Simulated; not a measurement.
Reaction (redistribution): `CO[Si]F` + `[CH3][Ga]([Cl])[I]` → `CO[Si]Cl` + `[CH3][Ga]([F])[I]`

Calculated with an electronic-structure code (gas phase, PBE0-D4/def2-TZVP geometries, no zero-point term in ΔE). CBS: MP2 limit from def2 TZ/QZ plus the TZ coupled-cluster correction, frozen cores. Functionals use def2-TZVPP. B3LYP here is the variant with VWN-RPA as its local correlation; programs differ in this. HSE06 is defined as in plane-wave codes. Elements past krypton have def2 core potentials. For Ga, I outer-core shells are correlated without core-valence functions, which leaves a few kJ/mol of doubt a bond. Scalar relativity is left out up to krypton. Each species was taken in one conformer, which may not be the lowest.

```json
{"level": "LDA (SPW92)", "ΔE (kcal/mol)": "15.6", "difference from CCSD(T)/CBS": "-2.1"}
{"level": "PBE-D4", "ΔE (kcal/mol)": "14.7", "difference from CCSD(T)/CBS": "-3.0"}
{"level": "revPBE-D4", "ΔE (kcal/mol)": "14.1", "difference from CCSD(T)/CBS": "-3.6"}
{"level": "r2SCAN-D4", "ΔE (kcal/mol)": "16.1", "difference from CCSD(T)/CBS": "-1.6"}
{"level": "B97M-V", "ΔE (kcal/mol)": "16.7", "difference from CCSD(T)/CBS": "-1.0"}
{"level": "PBE0-D4", "ΔE (kcal/mol)": "16.4", "difference from CCSD(T)/CBS": "-1.3"}
{"level": "B3LYP-D4", "ΔE (kcal/mol)": "16.6", "difference from CCSD(T)/CBS": "-1.1"}
{"level": "r2SCANh-D4", "ΔE (kcal/mol)": "16.6", "difference from CCSD(T)/CBS": "-1.1"}
{"level": "HSE06-D4", "ΔE (kcal/mol)": "16.4", "difference from CCSD(T)/CBS": "-1.3"}
{"level": "BHLYP-D4", "ΔE (kcal/mol)": "18.5", "difference from CCSD(T)/CBS": "0.8"}
{"level": "CAM-B3LYP-D4", "ΔE (kcal/mol)": "17.5", "difference from CCSD(T)/CBS": "-0.2"}
{"level": "ωB97X-V", "ΔE (kcal/mol)": "17.1", "difference from CCSD(T)/CBS": "-0.6"}
{"level": "ωB97M-V", "ΔE (kcal/mol)": "17.3", "difference from CCSD(T)/CBS": "-0.4"}
{"level": "B2PLYP", "ΔE (kcal/mol)": "16.9", "difference from CCSD(T)/CBS": "-0.8"}
{"level": "PBE", "ΔE (kcal/mol)": "14.7", "difference from CCSD(T)/CBS": "-3.0"}
{"level": "revPBE", "ΔE (kcal/mol)": "14.4", "difference from CCSD(T)/CBS": "-3.3"}
{"level": "BLYP", "ΔE (kcal/mol)": "15.2", "difference from CCSD(T)/CBS": "-2.5"}
{"level": "PBE0", "ΔE (kcal/mol)": "16.4", "difference from CCSD(T)/CBS": "-1.3"}
{"level": "B3LYP", "ΔE (kcal/mol)": "16.6", "difference from CCSD(T)/CBS": "-1.1"}
{"level": "r2SCANh", "ΔE (kcal/mol)": "16.6", "difference from CCSD(T)/CBS": "-1.1"}
{"level": "r2SCAN0", "ΔE (kcal/mol)": "17.3", "difference from CCSD(T)/CBS": "-0.4"}
{"level": "HSE06", "ΔE (kcal/mol)": "16.3", "difference from CCSD(T)/CBS": "-1.4"}
{"level": "BHLYP", "ΔE (kcal/mol)": "18.3", "difference from CCSD(T)/CBS": "0.6"}
{"level": "CAM-B3LYP", "ΔE (kcal/mol)": "17.4", "difference from CCSD(T)/CBS": "-0.3"}
{"level": "LC-ωPBE", "ΔE (kcal/mol)": "16.9", "difference from CCSD(T)/CBS": "-0.8"}
{"level": "HF/def2-SVP", "ΔE (kcal/mol)": "16.9", "difference from CCSD(T)/CBS": "-0.8"}
{"level": "MP2/def2-SVP", "ΔE (kcal/mol)": "15.3", "difference from CCSD(T)/CBS": "-2.4"}
{"level": "CCSD/def2-SVP", "ΔE (kcal/mol)": "15.5", "difference from CCSD(T)/CBS": "-2.2"}
{"level": "CCSD(T)/def2-SVP", "ΔE (kcal/mol)": "15.2", "difference from CCSD(T)/CBS": "-2.5"}
{"level": "HF/def2-TZVPP", "ΔE (kcal/mol)": "19.8", "difference from CCSD(T)/CBS": "2.1"}
{"level": "MP2/def2-TZVPP", "ΔE (kcal/mol)": "17.5", "difference from CCSD(T)/CBS": "-0.2"}
{"level": "SCS-MP2/def2-TZVPP", "ΔE (kcal/mol)": "17.6", "difference from CCSD(T)/CBS": "-0.1"}
{"level": "CCSD/def2-TZVPP", "ΔE (kcal/mol)": "18.1", "difference from CCSD(T)/CBS": "0.4"}
{"level": "CCSD(T)/def2-TZVPP", "ΔE (kcal/mol)": "17.6", "difference from CCSD(T)/CBS": "-0.1"}
{"level": "HF/def2-QZVPP", "ΔE (kcal/mol)": "19.7", "difference from CCSD(T)/CBS": "2.0"}
{"level": "MP2/def2-QZVPP", "ΔE (kcal/mol)": "17.5", "difference from CCSD(T)/CBS": "-0.2"}
{"level": "SCS-MP2/def2-QZVPP", "ΔE (kcal/mol)": "17.6", "difference from CCSD(T)/CBS": "-0.1"}
{"level": "HF/CBS(def2)", "ΔE (kcal/mol)": "19.7", "difference from CCSD(T)/CBS": "2.0"}
{"level": "MP2/CBS(def2)", "ΔE (kcal/mol)": "17.6", "difference from CCSD(T)/CBS": "-0.1"}
{"level": "CCSD/CBS(def2)", "ΔE (kcal/mol)": "18.3", "difference from CCSD(T)/CBS": "0.6"}
{"level": "CCSD(T)/CBS", "ΔE (kcal/mol)": "17.7", "difference from CCSD(T)/CBS": "0"}
```

Largest T1 diagnostic among the species: 0.014.

Leaving LDA and LC-ωPBE aside and taking each functional with its dispersion term where it has one, the values spread over 4.4 kcal/mol, from revPBE-D4 to BHLYP-D4. LDA lies +1.0 kcal/mol from PBE without D4. In def2-TZVPP, CCSD(T) changes the Hartree–Fock value by −2.2 kcal/mol (the triples alone add −0.6 kcal/mol) and MP2 changes it by −2.3 kcal/mol. At CCSD(T), def2-SVP lies −2.5 kcal/mol from the extrapolated value and def2-TZVPP −0.1 kcal/mol.

CCSD(T)/CBS has its own doubt, a few kJ/mol and more with outer-core shells, so smaller differences from it don't rank the levels.

Wall-clock times of runs on species here (7 atoms): revPBE-D4/def2-TZVPP single point (4 runs), 1.2 to 3.4 s each on 2 to 4 threads; PBE0-D4/def2-TZVPP single point (4 runs), 1.2 to 11 s each on 2 to 4 threads; CCSD(T)/def2-SVP single point (4 runs), 1.2 to 12 s each on 2 to 4 threads; LC-wPBE/def2-TZVPP single point (2 runs), 2 to 7.5 s each on 2 to 4 threads; MP2/def2-QZVPP single point (4 runs), 4.1 to 15 s each on 2 to 4 threads, plus one NVIDIA H100 GPU for one of the runs; PBE0-D4/def2-TZVP vibrational analysis (4 runs), 46 s to 4.1 min each on 2 to 4 threads. The processor was AMD EPYC 7B13 (where recorded). Some hosts and some GPUs were shared, so the times are rough. The program was a development build.
